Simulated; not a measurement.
Q: The hassium ion Hs+, [Rn] 5f14 6d5 7s2. All-electron calculation, non-relativistic Kohn-Sham, exchange-only LDA, spin-polarised, spherical densities, point nucleus. Program: a radial shooting solver on a logarithmic mesh with Libxc functionals. Every spin shell is full or empty, so the densities are truly spherical. Functionals are evaluated on that one density, not self-consistently. Rank these orbital-free kinetic functionals by their error against the exact value of the orbitals, and give that value: Thomas-Fermi, TF + vW, TF + vW/5, revAPBEK, Perdew 92, Pearson, LKT, DePristo-Kress, Ernzerhof.

A: Exact: 37535.1 hartree. From best to worst, with 100 (|E| - |E exact|)/|E exact| (equal figures are ties): revAPBEK +0.17, DePristo-Kress -0.20, Ernzerhof -0.45, Perdew 92 -0.62, Pearson -0.75, TF + vW/5 +2.22, Thomas-Fermi -4.18, LKT +14.22, TF + vW +27.79.

The calculation behind this took 0.31 s of wall time on one thread (processor not recorded).
